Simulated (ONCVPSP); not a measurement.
**Building the ONCV potential for actinium (LDA (Perdew-Zunger), scalar-relativistic).**

* Element: Ac
* Generator: ONCVPSP 4.0.1
* Type: optimised norm-conserving Vanderbilt (ONCV)
* Functional: LDA (Perdew-Zunger)
* Relativity: scalar-relativistic
* Frozen core: [Xe] 4f14 5d10
* Valence charge: 11
* Reference configuration: 6s2 6p6 (charge +3)
* Partial waves: 6s: rc 2.48 bohr, ncon 4, nbas 8, qcut 4.4 1/bohr, 2 projectors, debl 3.5 Ha; 6p: rc 2.78 bohr, ncon 4, nbas 8, qcut 5.5 1/bohr, 2 projectors, debl 1.9 Ha; d scattering state at 0.37 Ha: rc 2.12 bohr, ncon 4, nbas 8, qcut 3.7 1/bohr, 2 projectors, debl 1 Ha; f scattering state at 0.07 Ha: rc 2.74 bohr, ncon 4, nbas 7, qcut 4.2 1/bohr, 2 projectors, debl 2.7 Ha
* Local potential: polynomial inside 1.84 bohr (lpopt 5, dvloc0 6 Ha)
* Core correction: polynomial model core, fcfact 0.15

In the s channel the program set the typed energies aside and used -2.297, 0.050 Ha. In the p channel the program set the typed energies aside and used -1.524, 0.050 Ha. In the d channel the program set the typed energies aside and used 0.050, 1.050 Ha. In the f channel the program set the typed energies aside and used -0.779, 1.921 Ha.

Poles of the logarithmic derivatives, all-electron (AE) and pseudo (PS). s: poles at -2.1, 2.4 (AE) and -2.1, 2.2, 4.8 (PS) Ha. p: poles at -1.3, 2.2 (AE) and -1.3, 2.4 (PS) Ha. d: poles at -3.7, 1.6 (AE) and 1.6 (PS) Ha. f: poles at -0.6, 1.8 (AE) and -0.6, 1.8 (PS) Ha. Test radii: s 2.51, p 2.82, d 2.15, f 2.78 bohr.

* Cutoffs needed: 8.4 Ha and 11 Ha (the cutoffs (Ha) at which the residual kinetic energy of the hardest occupied pseudo-wave falls to 1 and 0.1 mHa per electron) The cutoffs count occupied waves only; projector 2 of the f channel, the hardest unoccupied one, needs 36 Ha at the loose tolerance.
* Ghost test: no bound ghost flagged; GHOST(+) flagged for p at 194.0 eV
* Configuration tests: 1 of 4 tests not solved or not reliable
* rms error of d²Exc/dni dnj: 10.01 mHa without and 0.46 mHa with the model core

The ONCVPSP run behind this took 5.9 s (wall time) on one thread (processor not recorded).
